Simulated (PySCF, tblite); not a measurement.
beryllium hydride and germanol

A gas-phase complex of beryllium hydride and germanol; neutral, singlet. The structure comes from a short search (6 tight-binding starts) and was relaxed by PBE0-D3(BJ)/def2-SVPD; another way of binding may lie lower. Frequencies by PBE0-D3(BJ)/def2-SVPD show no clear imaginary mode.

Parts: 1 = beryllium hydride ([BeH2]), atoms 1–3; 2 = germanol ([OH][GeH3]), atoms 4–9.

```
atom  part   x (Å)   y (Å)   z (Å)
 Be1     1   0.087  -0.634   0.032
  H2     1  -0.125   0.609   0.599
  H3     1  -0.134  -1.320  -1.122
  O4     2   0.862  -1.459   1.238
 Ge5     2   1.142  -0.459   2.769
  H6     2   1.166  -2.369   1.175
  H7     2  -0.235  -0.095   3.313
  H8     2   2.027   0.718   2.375
  H9     2   1.879  -1.472   3.667
```

```json
{"contact": "Be1···O4", "kind (by geometry)": "bond", "distance (Å)": "1.654", "angle (°)": "-"}
```

The parts are joined by the bond Be1–O4, so these are energies of forming such bonds; deforming the relaxed parts to their shape in the adduct costs 11.3 kcal/mol, which the interaction energies leave out.

Interaction energies are complex less parts, with the parts frozen as they stand in it; counterpoise-corrected, in kcal/mol (PySCF).

(1) How strongly do the parts interact, level by level?

(2) What holds them together? Decompose the wB97M-D3(BJ)/def2-TZVPD energy: frozen parts, their antisymmetrised product, then relaxation.

The parts were also relaxed and run alone, at the levels used for the complex: shieldings by PBE0/pcSseg-2; core levels by delta-SCF with SCAN, pcX-2 on the ionised atom and pcseg-1 elsewhere, spin-free X2C.

Values alone: shielding of Be1 (ppm): 77.9; shielding of O4 (ppm): 341.2; Be1 1s core level (eV): 121.80; O4 1s core level (eV): 538.09.

(3) What does binding change?

(4) What are the binding energy from relaxed parts (wB97M-D3(BJ)/def2-TZVPD), and ΔH and ΔG of association at 298.15 K and 1 atm?

## Answers

(1) 
```csv
level,interaction,superposition error removed
wB97M-D3(BJ)/def2-TZVPD,-35.38,-0.40
PBE0-D3(BJ)/def2-TZVPD,-36.57,-0.42
```

(2) electrostatic -63.5, Pauli repulsion +67.4, orbital relaxation -37.8, dispersion correction -1.9 kcal/mol, which sum to the value before the counterpoise correction; the Pauli term holds the exchange-correlation of the frozen density too. Of the attraction, 62 % is electrostatic, 37 % is orbital relaxation, 2 % is dispersion correction.

(3) 
| property | alone | in the complex | change |
| --- | --- | --- | --- |
| shielding of Be1 (ppm) | 77.9 | 86.9 | +9.1 |
| shielding of O4 (ppm) | 341.2 | 291.1 | -50.1 |
| Be1 1s core level (eV) | 121.80 | 118.88 | -2.91 |
| O4 1s core level (eV) | 538.09 | 539.93 | +1.84 |

(4) -24.06 kcal/mol, -21.29 with zero-point energy; ΔH -22.2 and ΔG -12.8 kcal/mol, from harmonic vibrations by PBE0-D3(BJ)/def2-SVPD with low modes damped.

Shieldings and excitations lack spin-orbit coupling, which matters at and next to atoms heavier than Zn.

The 5 runs behind this took 8.3 min in all, one thread each of Arm Neoverse V1 on a shared host, launched as `OMP_NUM_THREADS=1 python cluster_run.py task.json out`.
